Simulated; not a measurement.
All-electron atom: Ge4+ in [Ar] 3d10. Calculated with a radial shooting solver on a logarithmic mesh with Libxc functionals: Dirac Kohn-Sham, PBE, spin-unpolarised, spherical densities, point nucleus.

Unscreened Slater integrals over Kohn-Sham orbitals (cm^-1). Large and small components are both included. Empty in this configuration: 4s1/2.

\begin{tabular}{lr}
integral & value \\ \hline
F0(3d5/2,3d5/2) & 281620 \\
F2(3d5/2,3d5/2) & 132020 \\
F4(3d5/2,3d5/2) & 82470 \\
F0(3d5/2,3d3/2) & 282500 \\
F2(3d5/2,3d3/2) & 132410 \\
G2(3d5/2,3d3/2) & 132220 \\
G4(3d5/2,3d3/2) & 82595 \\
F0(3d5/2,3p3/2) & 291980 \\
F2(3d5/2,3p3/2) & 138870 \\
G1(3d5/2,3p3/2) & 170070 \\
G3(3d5/2,3p3/2) & 104140 \\
F0(3d5/2,3p1/2) & 294310 \\
G3(3d5/2,3p1/2) & 105050 \\
F0(3d5/2,4s1/2) & 140440 \\
G2(3d5/2,4s1/2) & 15198 \\
F0(3d3/2,3d3/2) & 283400 \\
F2(3d3/2,3d3/2) & 132810 \\
F0(3d3/2,3p3/2) & 292910 \\
F2(3d3/2,3p3/2) & 139240 \\
G1(3d3/2,3p3/2) & 170320 \\
G3(3d3/2,3p3/2) & 104310 \\
F0(3d3/2,3p1/2) & 295260 \\
G1(3d3/2,3p1/2) & 172350 \\
F0(3d3/2,4s1/2) & 140550 \\
G2(3d3/2,4s1/2) & 15022 \\
F0(3p3/2,3p3/2) & 305540 \\
F2(3p3/2,3p3/2) & 152740 \\
F0(3p3/2,3p1/2) & 308020 \\
G2(3p3/2,3p1/2) & 153730 \\
F0(3p3/2,4s1/2) & 142120 \\
G1(3p3/2,4s1/2) & 10434 \\
F0(3p1/2,3p1/2) & 310570 \\
F0(3p1/2,4s1/2) & 142380 \\
G1(3p1/2,4s1/2) & 10314 \\
F0(4s1/2,4s1/2) & 111970 \\
\end{tabular}

The calculation behind this took 0.09 s (wall time) on one thread (processor not recorded).
